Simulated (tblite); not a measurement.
C6H15O2P.
Geometry (GFN2-xTB, Å), atoms numbered from 1 in this order:
```
atom  x, y, z in Å
C1     3.4437   -0.1018    0.4559
C2     2.2643   -0.0169   -0.5045
C3     0.9322    0.0014    0.2329
P4    -0.4230    0.0148   -1.0098
O5    -0.2950   -0.9751   -2.0878
O6    -0.3525    1.5200   -1.6064
C7    -2.0499   -0.0207   -0.1310
C8    -2.1577    1.0643    0.9285
C9    -2.2750   -1.4167    0.4285
H10    3.4465    0.7491    1.1343
H11    3.3897   -1.0128    1.0479
H12    4.3816   -0.1049   -0.0938
H13    2.2743   -0.8701   -1.1861
H14    2.3482    0.8903   -1.1080
H15    0.8505    0.8817    0.8690
H16    0.8239   -0.8937    0.8468
H17   -0.2856    1.4369   -2.5596
H18   -2.7816    0.1686   -0.9268
H19   -3.1813    1.1340    1.2935
H20   -1.5096    0.8405    1.7734
H21   -1.8705    2.0277    0.5131
H22   -2.1119   -2.1558   -0.3530
H23   -1.5826   -1.6193    1.2439
H24   -3.2905   -1.5219    0.8065
```

Computed with GFN2-xTB (tblite): harmonic, unscaled wavenumbers at the GFN2-xTB geometry, gas phase. Errors from tens to a few hundred cm⁻¹ against measured bands are possible. One conformer, not necessarily the lowest.

Harmonic wavenumbers (cm⁻¹): 49.6, 57.3, 77.9, 96.0, 156.7, 187.3, 204.1, 214.1, 225.6, 232.1, 276.1, 284.0, 306.8, 347.0, 388.1, 415.6, 446.3, 662.6, 738.8, 765.1, 800.0, 846.9, 897.3, 936.1, 941.2, 947.4, 988.7, 997.9, 1036.7, 1080.7, 1114.1, 1145.6, 1177.4, 1209.7, 1211.6, 1238.9, 1263.9, 1272.4, 1288.1, 1340.1, 1402.8, 1414.3, 1414.7, 1432.4, 1488.1, 1489.1, 1492.7, 1497.9, 1500.9, 1502.6, 1503.9, 2895.7, 2965.0, 2974.9, 2984.5, 2991.8, 3015.4, 3018.1, 3022.2, 3028.8, 3030.4, 3034.2, 3036.2, 3037.7, 3042.9, 3578.2.

A = 1924, B = 845.0, C = 794.2 MHz; mass 150.081 u (most abundant isotopes); point group C1, symmetry number 1.

Problem. Zero-point energy?

Solution. ½Σν̃ = 44831 cm⁻¹ = 128.18 kcal/mol.

Problem. Entropy at 500 K, 1 bar (ideal gas, RRHO, classical rotation)?

Solution. Translation 43.52, rotation 31.44, vibration 66.38: S = 141.3 cal/(mol K).

Problem. And Cp and H(500 K) − H(0)?

Solution. Cp = 69.50 cal/(mol K), of which vibrations give 61.55 (their classical limit is 66 R = 131.2); H(500 K) − H(0) = 20.58 kcal/mol without the zero-point energy, 16.60 from vibrations.

Problem. Blend soft modes into free rotors: weight 1/[1 + (100 cm⁻¹/ν̃)⁴] for the oscillator and the rest for a rotor with moment μB/(μ + B), μ = h/(8π²ν), B = 10⁻⁴⁴ kg m². What vibrational entropy results?

Solution. 61.40 cal/(mol K) in place of 66.38, which changes −T·S at 500 K by +2.49 kcal/mol.

Problem. Which modes carry the vibrational entropy at 500 K?

Solution. 49.6 cm⁻¹: 5.86; 57.3 cm⁻¹: 5.57; 77.9 cm⁻¹: 4.96; 96.0 cm⁻¹: 4.55; 156.7 cm⁻¹: 3.59; 187.3 cm⁻¹: 3.24 cal/(mol K); the other 60 give 38.61 together.

Problem. How do the functions run with temperature in this model?

Solution. 
```
 T (K)  S (cal/(mol K))  Cp (cal/(mol K))  H − H(0) (kcal/mol)  G − H(0) (kcal/mol)  ln q(vib)
    50             60.9              15.1                 0.54                -2.50       0.69
   100             74.1              23.9                 1.52                -5.89       2.36
298.15            111.4              47.5                 8.69               -24.52       9.73
373.15            123.0              56.2                12.58               -33.31      12.37
   750            173.5              88.9                40.54               -89.55      24.74
  1000            200.9             101.9                64.49              -136.43      32.16
```

q(vib) and H(0) count from the zero-point level.

Problem. What must be added to the electronic energy to get the Gibbs energy at 500 K and 1 bar?

Solution. ZPE + [H(500 K) − H(0)] − T·S = 128.18 + 20.58 − 70.67 = 78.09 kcal/mol.

Hindered rotation and anharmonicity are outside this model. Other conformers, if any are populated, would add a mixing term that is left out. The structure is chiral; the term R ln 2 for an equal mix with its mirror image is left out.
